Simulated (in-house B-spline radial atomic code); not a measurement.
**Binding energies in Rn¹⁰⁺**

NIST's tabulated ground configuration is [Xe] 4f14 5d8; each binding energy is the energy of the ion with one electron taken from that subshell, relaxed, less that of the parent. Computed with a B-spline radial code for spherical atoms: Dirac-Hartree-Fock, average of configuration, Fermi nucleus of rms radius 5.6915 fm. Energies include first-order Breit, QED and recoil terms.

| subshell | X-ray name | binding energy (eV) | -ε (eV) | relaxation (eV) |
| --- | --- | --- | --- | --- |
| 1s | K | 98560.3 | 99235.9 | 93.8 |
| 2s | L1 | 18222.3 | 18354.2 | 54.3 |
| 2p1/2 | L2 | 17497.8 | 17634.2 | 59.7 |
| 2p3/2 | L3 | 14778.7 | 14879.5 | 54.8 |
| 3s | M1 | 4648.7 | 4693.6 | 28.6 |
| 3p1/2 | M2 | 4323.6 | 4369.0 | 30.0 |
| 3p3/2 | M3 | 3702.5 | 3738.5 | 27.3 |
| 4s | N1 | 1262.3 | 1276.6 | 10.4 |
| 4p1/2 | N2 | 1118.7 | 1132.6 | 10.5 |
| 4p3/2 | N3 | 961.2 | 972.0 | 9.1 |
| 4f5/2 | N6 | 393.5 | 402.5 | 9.1 |
| 4f7/2 | N7 | 386.7 | 395.3 | 8.9 |
| 5s | O1 | 372.7 | 375.4 | 1.9 |
| 5p1/2 | O2 | 317.5 | 320.0 | 1.8 |
| 5p3/2 | O3 | 283.3 | 285.0 | 1.4 |
| 5d | O4,5 | 198.2 | 199.3 | 1.0 |

Relaxation = -ε minus the binding energy without Breit, QED and recoil terms.

Emission lines follow as differences of binding energies, with λ = 12398.42 eV·Å / E:

| line | holes | energy (eV) | wavelength (Å) |
| --- | --- | --- | --- |
| K-L3 | 1s → 2p3/2 | 83781.6 | 0.14798 |
| K-L2 | 1s → 2p1/2 | 81062.5 | 0.15295 |
| K-M3 | 1s → 3p3/2 | 94857.8 | 0.13071 |
| L1-M3 | 2s → 3p3/2 | 14519.8 | 0.8539 |
| L3-M1 | 2p3/2 → 3s | 10130.0 | 1.2239 |

Q: What screening constant σ does Moseley's law, E = (3/4)·13.6057 eV·(Z - σ)², need for K-L3?

A: σ = -4.61.

Moseley's non-relativistic formula needs a falling, then negative, screening constant for heavy elements, because relativity binds the 1s electron more strongly than the formula allows.

Q: What does it cost to remove both a 2p1/2 and a 5p3/2 electron?

A: 17811 eV, which is 30.33 eV more than the two single binding energies together.

Q: What does it cost to remove both a 3p1/2 and a 5d electron?

A: 4548.6 eV, which is 26.81 eV more than the two single binding energies together.

Q: What does it cost to remove both a 2p3/2 and a 2p1/2 electron?

A: 32588 eV, which is 311.7 eV more than the two single binding energies together.

Run times: 34 timed runs behind this took 1 to 1.5 s of wall time each (median 1.1 s), on one thread (processor not recorded).
